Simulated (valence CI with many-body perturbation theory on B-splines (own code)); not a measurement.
Fl81+ in brief

Level of theory: valence CI with perturbative core correlation (CI+MBPT): five valence electrons over a frozen Dirac-Fock core [Ar] 3d10, a basis of 9 s, 9 p, 8 d, 6 f, 3 g, 1 h functions for each j, with the one-electron correlation potential Σ1, the two-electron term Σ2, the three-electron term Σ3, Breit, model QED; selected CI, second order for the rest (own B-spline code, finite nucleus).

The last digits are not significant, and no measured levels were compared; by estimate large intervals hold to a few tenths of a per cent, small ones and those within an open d or f shell to about a per cent. Among the levels kept, up to 620 cm⁻¹ of a level comes from second order outside the variational space, and about a tenth of that is noise between levels of different J, which matters for small intervals. The start configuration was taken from a lighter ion of the sequence.

Levels are named by their leading jj configuration (3d3/2^4 stands for four electrons in 3d with j = 3/2), which in mixed levels can hold well under half, so a name can repeat and another be missing.

Rates and lifetimes use the calculated energies. Strong lines usually hold to 10 to 20 %, long lifetimes can be off by a factor of two.

What is the ground level?

(4s^2 4p1/2^2 4p3/2) J=3/2, composition 50 % 4s2 4p3 2P° + 28 % 4s2 4p3 2D° + 23 % 4s2 4p3 4S°, g = 1.323.

What are the static dipole polarisabilities of the lowest levels?

(4s^2 4p1/2^2 4p3/2) J=3/2 0.00270 (tensor 6.7e-05) bohr³, of which the core gives 0.000250.

Among levels below 1930.0 eV, which E1 lines absorb most strongly from the ground level?

to (4s^2 4p1/2 4p3/2 4d3/2) J=5/2 at 0.8934 nm, f = 1.00; to (4s^2 4p1/2 4p3/2 4d3/2) J=3/2 at 0.8905 nm, f = 0.989; to (4s 4p1/2^2 4p3/2^2) J=3/2 at 0.9583 nm, f = 0.439.

How well does LS coupling describe the low levels?

Among the lowest 20 levels the leading LS term, summed over configurations, holds 55 % on average. For single configurations the figures are 55 % in LS and 98 % in jj coupling. Terms mix most in the J = 5/2 level at 507.0 eV, where the leading one holds 37 %.

Where does the other parity begin?

At (4s^2 4p1/2^2 4d3/2) J=3/2, 307.1 eV.

Name the longest-lived excited levels whose lifetime is computed, and their main decay.

(4s^2 4p1/2 4p3/2 4d5/2) J=9/2 at 1545.9 eV lives 325 ps, mostly by E2 to (4s^2 4p1/2^2 4d5/2) J=5/2; (4s^2 4p1/2 4p3/2^2) J=1/2 at 1067.7 eV lives 141 ps, mostly by M1 to (4s^2 4p1/2^2 4p3/2) J=3/2; (4s^2 4p1/2 4p3/2^2) J=3/2 at 1046.1 eV lives 102 ps, mostly by M1 to (4s^2 4p1/2^2 4p3/2) J=3/2.

What is the ionisation energy?

6914.6 eV.

Timing: the calculation behind this took 4 min of wall time on one thread of Arm Neoverse V1. The host was shared with other jobs.
